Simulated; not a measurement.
**Molecular dynamics of C$_{2}$H$_{5}$OSi, charge +1**

Input:

```yaml
crystal:
  periodic: [false, false, false]
  atoms:
    - { symbol: C, position_ang: [-0.20968, 1.611494, -0.279754] }
    - { symbol: C, position_ang: [0.193996, 0.809271, 0.697835] }
    - { symbol: O, position_ang: [0.243531, -0.567486, 0.578131] }
    - { symbol: Si, position_ang: [0.048686, -1.909492, -0.228218] }
    - { symbol: H, position_ang: [-0.536076, 1.25207, -1.259345] }
    - { symbol: H, position_ang: [-0.21889, 2.688936, -0.10265] }
    - { symbol: H, position_ang: [0.526805, 1.123756, 1.688036] }
    - { symbol: H, position_ang: [-0.443577, -1.884244, -1.619387] }
    - { symbol: H, position_ang: [0.395215, -3.124315, 0.525363] }
total_charge: 1
magnetization:
  spin_polarized: true
basis:
  gaussian: { orbitals: def2-SVP }
hamiltonian:
  xc: pbe0
  dispersion: d4
md:
  timestep: 0.5
  n_steps: 150
  ensemble: nvt_langevin
  temperature: 300.0
  initial_velocities: maxwell_boltzmann
  seed: 748193
  friction: 0.001
```

Run as:

```bash
$ dft run input.yaml --threads 2 --pin off --max-ram 3072MiB --backend cpu --events-out ev --progress --plain --runs-dir out
```

It starts from a relaxed structure.

Output, in part (one step line in 6, the closing report, with atoms numbered from 0; the dipole of an ion depends on the origin):

```
md step     0: t =     0.00 fs  T =   266.7 K  F+E_penalty+E_count = -12057.63754046 eV  E_kin = 0.310224 eV  (31 SCF iters)
md step     6: t =     3.00 fs  T =   206.7 K  F+E_penalty+E_count = -12057.55630480 eV  E_kin = 0.240431 eV  (30 SCF iters)
md step    12: t =     6.00 fs  T =   155.5 K  F+E_penalty+E_count = -12057.49145449 eV  E_kin = 0.180932 eV  (29 SCF iters)
md step    18: t =     9.00 fs  T =   144.3 K  F+E_penalty+E_count = -12057.47169188 eV  E_kin = 0.167885 eV  (30 SCF iters)
md step    24: t =    12.00 fs  T =   161.2 K  F+E_penalty+E_count = -12057.49460142 eV  E_kin = 0.187550 eV  (29 SCF iters)
md step    30: t =    15.00 fs  T =   235.4 K  F+E_penalty+E_count = -12057.58519907 eV  E_kin = 0.273823 eV  (35 SCF iters)
md step    36: t =    18.00 fs  T =   204.9 K  F+E_penalty+E_count = -12057.54667431 eV  E_kin = 0.238418 eV  (29 SCF iters)
md step    42: t =    21.00 fs  T =   200.3 K  F+E_penalty+E_count = -12057.54672138 eV  E_kin = 0.233003 eV  (30 SCF iters)
md step    48: t =    24.00 fs  T =   157.5 K  F+E_penalty+E_count = -12057.49472204 eV  E_kin = 0.183201 eV  (29 SCF iters)
md step    54: t =    27.00 fs  T =   136.0 K  F+E_penalty+E_count = -12057.47493854 eV  E_kin = 0.158246 eV  (29 SCF iters)
md step    60: t =    30.00 fs  T =   171.6 K  F+E_penalty+E_count = -12057.52374092 eV  E_kin = 0.199677 eV  (29 SCF iters)
md step    66: t =    33.00 fs  T =   163.7 K  F+E_penalty+E_count = -12057.51071212 eV  E_kin = 0.190391 eV  (29 SCF iters)
md step    72: t =    36.00 fs  T =   200.8 K  F+E_penalty+E_count = -12057.55524809 eV  E_kin = 0.233624 eV  (28 SCF iters)
md step    78: t =    39.00 fs  T =   180.4 K  F+E_penalty+E_count = -12057.52666411 eV  E_kin = 0.209868 eV  (29 SCF iters)
md step    84: t =    42.00 fs  T =   173.6 K  F+E_penalty+E_count = -12057.52149579 eV  E_kin = 0.201970 eV  (29 SCF iters)
md step    90: t =    45.00 fs  T =   160.6 K  F+E_penalty+E_count = -12057.50548756 eV  E_kin = 0.186783 eV  (29 SCF iters)
md step    96: t =    48.00 fs  T =   168.4 K  F+E_penalty+E_count = -12057.50704603 eV  E_kin = 0.195879 eV  (28 SCF iters)
md step   102: t =    51.00 fs  T =   224.0 K  F+E_penalty+E_count = -12057.57805597 eV  E_kin = 0.260545 eV  (28 SCF iters)
md step   108: t =    54.00 fs  T =   222.9 K  F+E_penalty+E_count = -12057.56245566 eV  E_kin = 0.259320 eV  (29 SCF iters)
md step   114: t =    57.00 fs  T =   203.0 K  F+E_penalty+E_count = -12057.54735764 eV  E_kin = 0.236188 eV  (29 SCF iters)
md step   120: t =    60.00 fs  T =   133.8 K  F+E_penalty+E_count = -12057.48077329 eV  E_kin = 0.155698 eV  (28 SCF iters)
md step   126: t =    63.00 fs  T =   130.3 K  F+E_penalty+E_count = -12057.48225108 eV  E_kin = 0.151582 eV  (29 SCF iters)
md step   132: t =    66.00 fs  T =   184.9 K  F+E_penalty+E_count = -12057.54596344 eV  E_kin = 0.215138 eV  (28 SCF iters)
md step   138: t =    69.00 fs  T =   224.0 K  F+E_penalty+E_count = -12057.57523659 eV  E_kin = 0.260610 eV  (27 SCF iters)
md step   144: t =    72.00 fs  T =   259.1 K  F+E_penalty+E_count = -12057.59956843 eV  E_kin = 0.301424 eV  (33 SCF iters)
md step   150: t =    75.00 fs  T =   186.5 K  F+E_penalty+E_count = -12057.50804034 eV  E_kin = 0.217015 eV  (43 SCF iters)
Total energy: -12057.50806495 eV, -443.1052485142 hartree
Atom 0 at     0.338085     1.554733    -0.391665 Å, force    -0.011556    -0.260039     0.412131 eV/Å
Atom 1 at     0.147784     0.810086     0.699792 Å, force    -0.339664     1.400123    -0.978575 eV/Å
Atom 2 at    -0.122616    -0.510924     0.673688 Å, force     0.077986    -1.771529    -0.184742 eV/Å
Atom 3 at     0.097982    -1.921072    -0.039547 Å, force     0.041591     0.811717    -0.190245 eV/Å
Atom 4 at     0.250074     1.122854    -1.380913 Å, force     0.231280    -0.064286    -0.459997 eV/Å
Atom 5 at     0.536524     2.625051    -0.296657 Å, force    -0.098507    -0.048484     0.016010 eV/Å
Atom 6 at    -0.022070     1.241834     1.662453 Å, force     0.269548     0.178786     1.020397 eV/Å
Atom 7 at     0.673690    -2.008817    -1.386723 Å, force     0.124325     0.134293    -0.138814 eV/Å
Atom 8 at    -0.335644    -3.100652     0.664869 Å, force    -0.295003    -0.380581     0.503836 eV/Å
Dipole moment:     0.060825    -0.742988    -0.248219 e Å
```

The run went to its last step. The mean temperature of the second half is 37 % below the set value. A run of 0.075 ps of so small a system gives no equilibrium averages.

The same pairs are bonded in the first frame and the last. Pairs count as bonded within 1.25 times the sum of covalent radii (0.12 Å more for H–H).

Last frame:

```xyz
9
Properties=species:S:1:pos:R:3
C 0.338 1.555 -0.392
C 0.148 0.810 0.700
O -0.123 -0.511 0.674
Si 0.098 -1.921 -0.040
H 0.250 1.123 -1.381
H 0.536 2.625 -0.297
H -0.022 1.242 1.663
H 0.674 -2.009 -1.387
H -0.336 -3.101 0.665
```

The run took 10 min on 2 threads of Arm Neoverse N1, on a shared host, peak memory 0.21 GiB.
